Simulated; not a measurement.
The seaborgium ion Sg+, 105 electrons, occupied as [Rn] 5f14 6d3 7s2.

Calculated with a radial shooting solver on a logarithmic mesh with Libxc functionals: scalar-relativistic Kohn-Sham, PBE, spin-polarised, spherical densities, point nucleus; open shells are filled with parallel spins first (spin-orbit coupling, left out, can overturn this in heavy ions); hard spherical wall at 15 bohr.

Energy parts (eV):
part                       energy
total                 -1102986.43
kinetic                1412521.66
electron-nucleus      -2897267.43
Hartree                 398495.19
exchange-correlation    -16735.85

Orbitals (lengths in bohr, moments of r in powers of bohr; r(max) is where P^2 peaks):
| orbital | occ. | eigenvalue (eV) | <1/r> | <r> | r(max) | <r^2> |
|---|---|---|---|---|---|---|
| 1s up | 1 | -166544.0 | 165.8 | 0.01081 | 0.006025 | 0.0001686 |
| 1s down | 1 | -166544.0 | 165.8 | 0.01081 | 0.006025 | 0.0001686 |
| 2s up | 1 | -33020.80 | 39.04 | 0.04540 | 0.03796 | 0.002473 |
| 2s down | 1 | -33020.73 | 39.04 | 0.04540 | 0.03796 | 0.002473 |
| 2p up | 3 | -25606.98 | 29.09 | 0.04466 | 0.03433 | 0.002455 |
| 2p down | 3 | -25606.92 | 29.09 | 0.04466 | 0.03433 | 0.002455 |
| 3s up | 1 | -8707.986 | 14.05 | 0.1180 | 0.1090 | 0.01599 |
| 3s down | 1 | -8707.969 | 14.05 | 0.1180 | 0.1090 | 0.01599 |
| 3p up | 3 | -6715.629 | 11.35 | 0.1263 | 0.1161 | 0.01854 |
| 3p down | 3 | -6715.612 | 11.35 | 0.1263 | 0.1161 | 0.01854 |
| 3d up | 5 | -5387.690 | 10.31 | 0.1159 | 0.09578 | 0.01569 |
| 3d down | 5 | -5387.651 | 10.31 | 0.1159 | 0.09578 | 0.01569 |
| 4s up | 1 | -2408.954 | 6.147 | 0.2524 | 0.2417 | 0.07189 |
| 4s down | 1 | -2408.905 | 6.147 | 0.2524 | 0.2417 | 0.07189 |
| 4p up | 3 | -1764.045 | 5.114 | 0.2796 | 0.2667 | 0.08874 |
| 4p down | 3 | -1764.002 | 5.114 | 0.2796 | 0.2667 | 0.08873 |
| 4d up | 5 | -1257.962 | 4.596 | 0.2887 | 0.2692 | 0.09570 |
| 4d down | 5 | -1257.909 | 4.596 | 0.2887 | 0.2692 | 0.09570 |
| 4f up | 7 | -766.5833 | 4.249 | 0.2762 | 0.2283 | 0.08821 |
| 4f down | 7 | -766.5344 | 4.249 | 0.2762 | 0.2283 | 0.08820 |
| 5s up | 1 | -591.1948 | 2.878 | 0.5046 | 0.4863 | 0.2847 |
| 5s down | 1 | -591.0737 | 2.878 | 0.5047 | 0.4863 | 0.2847 |
| 5p up | 3 | -380.9872 | 2.389 | 0.5795 | 0.5517 | 0.3768 |
| 5p down | 3 | -380.8871 | 2.388 | 0.5795 | 0.5517 | 0.3768 |
| 5d up | 5 | -202.2700 | 2.022 | 0.6618 | 0.6104 | 0.4967 |
| 5d down | 5 | -202.1744 | 2.022 | 0.6616 | 0.6105 | 0.4963 |
| 5f up | 7 | -38.8638 | 1.518 | 0.8644 | 0.7035 | 0.8873 |
| 5f down | 7 | -38.5405 | 1.525 | 0.8589 | 0.7031 | 0.8739 |
| 6s up | 1 | -100.6066 | 1.248 | 1.079 | 0.9958 | 1.299 |
| 6s down | 1 | -99.9688 | 1.254 | 1.074 | 0.9939 | 1.287 |
| 6p up | 3 | -49.8285 | 0.9480 | 1.370 | 1.220 | 2.110 |
| 6p down | 3 | -48.5217 | 0.9567 | 1.360 | 1.213 | 2.080 |
| 6d up | 3 | -12.5248 | 0.5955 | 2.142 | 1.708 | 5.338 |
| 6d down | 0 | -10.7452 | 0.5890 | 2.187 | 1.697 | 5.624 |
| 7s up | 1 | -14.8662 | 0.4583 | 2.750 | 2.422 | 8.474 |
| 7s down | 1 | -13.3344 | 0.4447 | 2.827 | 2.455 | 8.990 |
| 7p up | 0 | -7.1457 | 0.3169 | 3.921 | 3.375 | 17.33 |
| 7p down | 0 | -6.3394 | 0.2989 | 4.125 | 3.514 | 19.22 |

The highest occupied level is 6d up at -12.525 eV. The pressure on the wall is 4.56e-08 GPa.

Time and hardware: the calculation behind this needed 0.46 s on one thread (processor not recorded).
